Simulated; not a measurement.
# Nudged elastic band run: FH$_{7}$SSi$_{2}$

The input (input.yaml):

```yaml
crystal:
  periodic: [false, false, false]
  atoms:
    - { symbol: Si, position_ang: [-1.334556, -0.175276, -0.404713] }
    - { symbol: F, position_ang: [-0.760491, -1.672579, -0.656821] }
    - { symbol: H, position_ang: [-1.153468, 0.617809, -1.646032] }
    - { symbol: H, position_ang: [-2.792245, -0.301747, -0.133887] }
    - { symbol: Si, position_ang: [-0.29903, 0.824155, 1.434257] }
    - { symbol: H, position_ang: [1.427425, -1.475205, -1.501494] }
    - { symbol: S, position_ang: [2.209493, -0.442597, -1.861878] }
    - { symbol: H, position_ang: [-0.641073, 0.092569, 2.684486] }
    - { symbol: H, position_ang: [1.180147, 0.872239, 1.30244] }
    - { symbol: H, position_ang: [-0.818306, 2.215323, 1.551128] }
    - { symbol: H, position_ang: [2.982103, -0.554692, -0.767487] }
basis:
  gaussian: { orbitals: "6-31G*" }
hamiltonian:
  xc: r2scanh
  dispersion: d4
neb:
  order_check: false
  images: 3
  f_tol: 0.03
  max_iterations: 60
  climbing: false
  final_atoms:
    - { symbol: Si, position_ang: [-0.69993066, 0.3548324, -0.9314256] }
    - { symbol: F, position_ang: [0.31005171, -2.16643484, 0.60934532] }
    - { symbol: H, position_ang: [-1.0199757, 1.63017349, -1.63065084] }
    - { symbol: H, position_ang: [-1.80849097, -0.60098772, -1.16411755] }
    - { symbol: Si, position_ang: [-0.20421543, 0.69499254, 1.33541669] }
    - { symbol: H, position_ang: [0.78627315, -1.96840887, -0.18444236] }
    - { symbol: S, position_ang: [0.97546994, -0.59259213, -1.96165797] }
    - { symbol: H, position_ang: [-0.96047579, -0.23159984, 2.20650412] }
    - { symbol: H, position_ang: [1.25894661, 0.53528603, 1.54027787] }
    - { symbol: H, position_ang: [-0.56489511, 2.09684257, 1.69441267] }
    - { symbol: H, position_ang: [1.92724125, 0.24789536, -1.51366334] }
  initial_path:
    images:
      - { positions_ang: [[-1.334556, -0.175276, -0.404713], [-0.760491, -1.672579, -0.656821], [-1.153468, 0.617809, -1.646032], [-2.792245, -0.301747, -0.133887], [-0.29903, 0.824155, 1.434257], [1.427425, -1.475205, -1.501494], [2.209493, -0.442597, -1.861878], [-0.641073, 0.092569, 2.684486], [1.180147, 0.872239, 1.30244], [-0.818306, 2.215323, 1.551128], [2.982103, -0.554692, -0.767487]] }
      - { positions_ang: [[-1.04600865, -0.07288693, -0.52554779], [-0.4600431, -1.71894163, -0.31722566], [-1.04165723, 0.92411139, -1.57736992], [-2.31555466, -0.55342081, -0.64164964], [-0.24546714, 0.81683875, 1.44716915], [1.06967331, -1.63893149, -1.1532648], [1.73414256, -0.52790049, -1.94182327], [-0.71866438, 0.04212971, 2.59773428], [1.22001182, 0.84898719, 1.49748745], [-0.75377818, 2.19600381, 1.58606703], [2.55734466, -0.31599051, -0.97157783]] }
      - { positions_ang: [[-0.75746131, 0.02950214, -0.64638258], [-0.1595952, -1.76530426, 0.02236968], [-0.92984647, 1.23041377, -1.50870785], [-1.83886431, -0.80509461, -1.14941228], [-0.19190428, 0.8095225, 1.46008131], [0.71192161, -1.80265798, -0.8050356], [1.25879211, -0.61320398, -2.02176854], [-0.79625576, -0.00830958, 2.51098257], [1.25987664, 0.82573538, 1.6925349], [-0.68925035, 2.17668463, 1.62100606], [2.13258631, -0.07728901, -1.17566866]] }
      - { positions_ang: [[-0.72869599, 0.19216727, -0.78890409], [0.07522826, -1.96586955, 0.3158575], [-0.97491108, 1.43029363, -1.56967934], [-1.82367764, -0.70304117, -1.15676491], [-0.19805986, 0.75225752, 1.397749], [0.74909738, -1.88553343, -0.49473898], [1.11713103, -0.60289805, -1.99171326], [-0.87836577, -0.11995471, 2.35874334], [1.25941163, 0.68051071, 1.61640638], [-0.62707273, 2.1367636, 1.65770936], [2.02991378, 0.08530317, -1.344666]] }
      - { positions_ang: [[-0.69993066, 0.3548324, -0.9314256], [0.31005171, -2.16643484, 0.60934532], [-1.0199757, 1.63017349, -1.63065084], [-1.80849097, -0.60098772, -1.16411755], [-0.20421543, 0.69499254, 1.33541669], [0.78627315, -1.96840887, -0.18444236], [0.97546994, -0.59259213, -1.96165797], [-0.96047579, -0.23159984, 2.20650412], [1.25894661, 0.53528603, 1.54027787], [-0.56489511, 2.09684257, 1.69441267], [1.92724125, 0.24789536, -1.51366334]] }
```

Run as:

```bash
$ dft run input.yaml --threads 2 --pin off --max-ram 3072MiB --backend cpu --events-out ev --progress --plain --runs-dir out
```

Output, in part (warnings, iteration lines, the closing report on the highest movable image, with atoms numbered from 0):

```
NEB end point (image 0): max|allowed force component| = 1.994e-2 eV/Å (the criterion of neb.relax_end_points is 1.000e-2)
NEB end point (image 4): max|allowed force component| = 2.552e-2 eV/Å (the criterion of neb.relax_end_points is 1.000e-2)
NEB iter   1: max|band force component| = 2.663e0 eV/Å  barrier→ = 2.0160 eV  barrier← = 1.4041 eV  Δτ_max = 0.1942 Å  (120 SCF iters)
NEB iter   2: max|band force component| = 1.688e0 eV/Å  barrier→ = 1.9668 eV  barrier← = 1.3549 eV  Δτ_max = 0.1923 Å  (83 SCF iters)
NEB iter   3: max|band force component| = 1.169e0 eV/Å  barrier→ = 1.9401 eV  barrier← = 1.3282 eV  Δτ_max = 0.1965 Å  (82 SCF iters)
NEB iter   4: max|band force component| = 1.404e0 eV/Å  barrier→ = 1.7104 eV  barrier← = 1.0984 eV  Δτ_max = 0.1010 Å  (81 SCF iters)
NEB iter   5: max|band force component| = 1.085e0 eV/Å  barrier→ = 1.4697 eV  barrier← = 0.8578 eV  Δτ_max = 0.1000 Å  (80 SCF iters)
NEB iter   6: max|band force component| = 6.461e-1 eV/Å  barrier→ = 1.2250 eV  barrier← = 0.6130 eV  Δτ_max = 0.0849 Å  (80 SCF iters)
NEB iter   7: max|band force component| = 3.156e-1 eV/Å  barrier→ = 1.0826 eV  barrier← = 0.4707 eV  Δτ_max = 0.0736 Å  (81 SCF iters)
NEB iter   8: max|band force component| = 1.970e-1 eV/Å  barrier→ = 1.0746 eV  barrier← = 0.4627 eV  Δτ_max = 0.0595 Å  (82 SCF iters)
NEB iter   9: max|band force component| = 1.725e-1 eV/Å  barrier→ = 1.0619 eV  barrier← = 0.4499 eV  Δτ_max = 0.0415 Å  (80 SCF iters)
NEB iter  10: max|band force component| = 8.988e-2 eV/Å  barrier→ = 1.0597 eV  barrier← = 0.4478 eV  Δτ_max = 0.0203 Å  (83 SCF iters)
NEB iter  11: max|band force component| = 6.519e-2 eV/Å  barrier→ = 1.0576 eV  barrier← = 0.4456 eV  Δτ_max = 0.0186 Å  (66 SCF iters)
NEB iter  12: max|band force component| = 4.501e-2 eV/Å  barrier→ = 1.0536 eV  barrier← = 0.4417 eV  Δτ_max = 0.0424 Å  (66 SCF iters)
NEB iter  13: max|band force component| = 8.960e-2 eV/Å  barrier→ = 1.0406 eV  barrier← = 0.4287 eV  Δτ_max = 0.0212 Å  (80 SCF iters)
NEB iter  14: max|band force component| = 6.005e-2 eV/Å  barrier→ = 1.0338 eV  barrier← = 0.4219 eV  Δτ_max = 0.0212 Å  (65 SCF iters)
NEB iter  15: max|band force component| = 3.754e-2 eV/Å  barrier→ = 1.0249 eV  barrier← = 0.4130 eV  Δτ_max = 0.0212 Å  (72 SCF iters)
NEB iter  16: max|band force component| = 2.397e-2 eV/Å  barrier→ = 1.0160 eV  barrier← = 0.4040 eV  Δτ_max = 0.0000 Å  (136 SCF iters)
Total energy: -29416.28843599 eV, -1081.0286609463 hartree
Atom 0 at    -0.640923     0.168859    -0.803078 Å, force     0.214078     0.232705    -0.256973 eV/Å
Atom 1 at    -0.004354    -2.103890     0.058036 Å, force     0.283769    -0.423822     0.173894 eV/Å
Atom 2 at    -0.819543     1.417970    -1.568185 Å, force    -0.187490     0.362116    -0.033188 eV/Å
Atom 3 at    -1.897205    -0.601358    -1.012825 Å, force     0.308827    -0.095252    -0.116502 eV/Å
Atom 4 at    -0.218990     0.811131     1.418200 Å, force     0.062552    -0.058307    -0.089114 eV/Å
Atom 5 at     0.657273    -2.008099    -0.653856 Å, force    -0.379865    -0.181743     0.419827 eV/Å
Atom 6 at     1.141004    -0.625445    -1.956693 Å, force    -0.313260     0.235753     0.090816 eV/Å
Atom 7 at    -0.614240    -0.162102     2.468572 Å, force    -0.011433    -0.053861    -0.130853 eV/Å
Atom 8 at     1.244109     1.055091     1.534200 Å, force     0.048345    -0.006338     0.020848 eV/Å
Atom 9 at    -0.919408     2.103008     1.683499 Å, force     0.029537    -0.071599    -0.060646 eV/Å
Atom 10 at     2.072275    -0.055165    -1.167871 Å, force    -0.055061     0.060348    -0.018109 eV/Å
Dipole moment:     0.125614     0.165414     0.099871 e Å
```

The run converged. No image climbed, so the highest image needn't sit at the top of the path. A band with more images between the same ends climbed to 1.76 eV, so this one has probably stepped over the top. So few images can step over the top or miss a turn of the path. The orbitals stay closed-shell, which can raise the energy where a bond breaks towards radicals; this wasn't checked here.

Final band (atoms are numbered from 1 in the order of the input):

```json
{"image": "0", "path coordinate (Å)": "0.00", "energy (eV)": "0.00", "Si1–F2 (Å)": "1.62", "H6–S7 (Å)": "1.34", "Si1–S7 (Å)": "3.84"}
{"image": "1", "path coordinate (Å)": "1.30", "energy (eV)": "0.05", "Si1–F2 (Å)": "1.62", "H6–S7 (Å)": "1.34", "Si1–S7 (Å)": "3.90"}
{"image": "2", "path coordinate (Å)": "2.60", "energy (eV)": "0.99", "Si1–F2 (Å)": "1.69", "H6–S7 (Å)": "1.37", "Si1–S7 (Å)": "2.98"}
{"image": "3", "path coordinate (Å)": "3.90", "energy (eV)": "1.02", "Si1–F2 (Å)": "2.51", "H6–S7 (Å)": "1.96", "Si1–S7 (Å)": "2.27"}
{"image": "4", "path coordinate (Å)": "5.20", "energy (eV)": "0.61", "Si1–F2 (Å)": "3.12", "H6–S7 (Å)": "2.26", "Si1–S7 (Å)": "2.18"}
```

Time of the run: 3.4 min on 2 threads of Intel(R) Xeon(R) Platinum 8259CL CPU @ 2.50GHz (Skylake/Cascade Lake) (shared host), peak memory 0.23 GiB.
